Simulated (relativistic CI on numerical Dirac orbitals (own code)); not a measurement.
# Calculated levels, Ts LXXXII

Calculated at this level of theory: Dirac-Coulomb-Breit CI, orbitals from a KLI potential per configuration, model QED (radiative potential, 1s self-energy scaled to tabulated hydrogen-like ionisation energies up to Z = 110 and extrapolated), unscaled Slater integrals (own radial code, finite nucleus).

CI space (outside the closed core [Ar] 3d10): 4s²4p⁶, 4s²4p⁵4d, 4s²4p⁵4f, 4s4p⁶4d, 4s4p⁶4f, 4s²4p⁵5s, 4p⁶4d², 4p⁵4d³, 4p⁵4d²4f, 4p⁵4d²5s, 4p⁶4f², 4p⁵4d4f², 4p⁵4f³, 4p⁵4f²5s. Double excitations out of closed p, d and f shells are left out; levels of such configurations are missing from the list, as are those of other unlisted configurations, and high levels can miss mixing partners.

```csv
No.,Configuration,Term,J,E (eV),%,Next component (%),jj configuration (%)
1,4s²4p⁶,¹S,0,0.00,100,,closed (100)
2,4s²4p⁵4d,³P°,0,312.04,100,,4p3/2^3 4d3/2 (100)
3,4s²4p⁵4d,³P°,1,324.36,60,36 ³D°,4p3/2^3 4d3/2 (99)
4,4s²4p⁵4d,³F°,3,326.14,54,39 ¹F°,4p3/2^3 4d3/2 (100)
5,4s²4p⁵4d,³D°,2,329.22,53,19 ¹D°,4p3/2^3 4d3/2 (100)
6,4s²4p⁵4d,³F°,4,524.08,100,,4p3/2^3 4d5/2 (100)
7,4s²4p⁵4d,¹D°,2,529.01,47,42 ³P°,4p3/2^3 4d5/2 (100)
8,4s²4p⁵4d,³D°,3,538.91,71,27 ¹F°,4p3/2^3 4d5/2 (100)
9,4s²4p⁵4d,¹P°,1,572.77,60,25 ³P°,4p3/2^3 4d5/2 (99)
10,4s²4p⁵4f,³D,1,894.05,100,,4p3/2^3 4f5/2 (100)
11,4s²4p⁵4f,³G,4,903.46,54,42 ¹G,4p3/2^3 4f5/2 (100)
12,4s²4p⁵4f,³D,2,905.63,50,45 ³F,4p3/2^3 4f5/2 (98)
13,4s²4p⁵4f,³F,3,910.20,50,23 ³G,4p3/2^3 4f5/2 (100)
14,4s²4p⁵4f,³G,5,965.65,100,,4p3/2^3 4f7/2 (100)
15,4s²4p⁵4f,¹F,3,972.20,44,41 ³D,4p3/2^3 4f7/2 (100)
16,4s²4p⁵4f,³F,4,978.73,71,24 ¹G,4p3/2^3 4f7/2 (100)
17,4s²4p⁵4f,¹D,2,978.97,62,28 ³D,4p3/2^3 4f7/2 (98)
18,4s²4p⁵4d,³F°,2,1540.26,74,20 ¹D°,4p1/2 4p3/2^4 4d3/2 (100)
19,4s²4p⁵4d,³D°,1,1575.29,48,37 ¹P°,4p1/2 4p3/2^4 4d3/2 (100)
20,4s²4p⁵4d,³P°,2,1747.18,47,36 ³D°,4p1/2 4p3/2^4 4d5/2 (100)
21,4s²4p⁵4d,³F°,3,1751.77,44,34 ¹F°,4p1/2 4p3/2^4 4d5/2 (100)
22,4s4p⁶4d,³D,1,1796.22,100,,4s 4d3/2 (100)
23,4s4p⁶4d,³D,2,1803.70,65,35 ¹D,4s 4d3/2 (100)
24,4s4p⁶4d,³D,3,1999.07,99,,4s 4d5/2 (99)
25,4s4p⁶4d,¹D,2,2014.52,65,35 ³D,4s 4d5/2 (99)
26,4s²4p⁵5s,³P°,2,2097.70,100,,4p3/2^3 5s (100)
27,4s²4p⁵5s,¹P°,1,2102.58,66,34 ³P°,4p3/2^3 5s (100)
28,4s²4p⁵4f,³G,3,2119.76,73,19 ¹F,4p1/2 4p3/2^4 4f5/2 (100)
29,4s²4p⁵4f,³F,2,2134.03,44,34 ¹D,4p1/2 4p3/2^4 4f5/2 (99)
30,4s²4p⁵4f,³D,3,2189.13,53,30 ³F,4p1/2 4p3/2^4 4f7/2 (99)
31,4s²4p⁵4f,³G,4,2190.35,41,33 ¹G,4p1/2 4p3/2^4 4f7/2 (100)
32,4s4p⁶4f,³F°,2,2375.17,100,,4s 4f5/2 (100)
33,4s4p⁶4f,³F°,3,2379.30,65,35 ¹F°,4s 4f5/2 (99)
34,4s4p⁶4f,³F°,4,2441.20,100,,4s 4f7/2 (100)
35,4s4p⁶4f,¹F°,3,2449.25,65,34 ³F°,4s 4f7/2 (99)
36,4s²4p⁵5s,³P°,0,3321.77,100,,4p1/2 4p3/2^4 5s (100)
37,4s²4p⁵5s,³P°,1,3323.66,66,34 ¹P°,4p1/2 4p3/2^4 5s (100)
38,4p⁶4d²,³F,2,3604.58,69,27 ¹D,4d3/2^2 (100)
39,4p⁶4d²,³P,0,3622.99,63,37 ¹S,4d3/2^2 (100)
40,4p⁶4d²,³F,3,3807.07,100,,4d3/2 4d5/2 (100)
41,4p⁶4d²,³P,2,3814.92,50,25 ¹D,4d3/2 4d5/2 (100)
42,4p⁶4d²,¹G,4,3818.00,77,22 ³F,4d3/2 4d5/2 (100)
43,4p⁶4d²,³P,1,3818.30,100,,4d3/2 4d5/2 (100)
44,4p⁵4d³,³D°,2,3918.55,29,15 ³F°,4p3/2^3 4d3/2^3 (99)
45,4p⁵4d³,³P°,1,3925.16,25,23 ³D°,4p3/2^3 4d3/2^3 (99)
```

Energies count from the lowest computed level; ° marks odd parity. Filled j subshells are mostly left out of the jj labels.

The mean weight of the leading LS term, summed over parents, in these 45 levels is 69 %, and that of the leading jj configuration (from the same eigenvectors) 100 %, so jj coupling describes them better and the LS labels are nominal.

At this charge energies of transitions that change n are usually good to better than 1 %, and those within a shell (Δn = 0) to a few per cent.

LS names give the leading component of a level, which can be under half, so a name can repeat, a term be missing and a line seem to break the LS rules.

Time and hardware: the calculation behind this took 2.3 s of wall time on one thread of Arm Neoverse N1. The host was shared with other jobs.
